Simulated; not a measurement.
System: SiHSF₃, charge 0, singlet. SiHSF3 (trifluoro(sulfanyl)silane, SMILES F[Si](F)(F)S).
B3LYP-D3(BJ)/def2-TZVP minimum from the program:
```
Si
F 1 1.5772
F 1 1.5794 2 108.53
F 1 1.5794 2 108.53 3 114.85
S 1 2.0994 2 107.59 4 122.57
H 5 1.3461 1 92.93 2 -180.00
```

Wanted: enthalpy of formation at 298 K (by atomisation, with harmonic B3LYP-D3(BJ) thermal terms and the atoms' measured values of the G2/97 table; no spin-orbit terms), in kcal/mol. Open shells are spin-unrestricted; no spin-orbit coupling. Correlated methods leave the cores frozen. Rows without X2C or -DK are non-relativistic. CBS(X,Y): correlation extrapolated as X^-3, Hartree-Fock from the larger set (Q,5: extrapolated as (X+1)exp(-9√X)). A bracket is a step between two methods taken in the basis named. 'core' is core correlation in cc-pwCVTZ (1s frozen past Ne), 'X2C' scalar relativity in cc-pVTZ-DK, both at CCSD(T). Where a partner has so few electrons that a lower coupled-cluster level is exact, that level stands in.

```
level                                                                                 program  enthalpy of formation at 298 K (kcal/mol)  difference against the last row
------------------------------------------------------------------------------------  -------  -----------------------------------------  -------------------------------
MP2/cc-pV(D+d)Z                                                                       unnamed                                     -253.8                             52.9
MP2/cc-pV(Q+d)Z                                                                       unnamed                                     -324.1                            -17.4
MP2/CBS(cc-pV(Q+d)Z,cc-pV(5+d)Z)                                                      unnamed                                     -333.4                            -26.7
CCSD(T)/CBS(cc-pV(Q+d)Z,cc-pV(5+d)Z) + core + X2C                                     unnamed                                     -306.0                              0.7
CCSDT(Q)/cc-pV(D+d)Z                                                                  unnamed                                     -229.5                             77.2
CCSD(T)/CBS(cc-pV(Q+d)Z,cc-pV(5+d)Z) + [CCSDT(Q) - CCSD(T)]/cc-pV(D+d)Z + core + X2C  unnamed                                     -306.7                              0.0
```
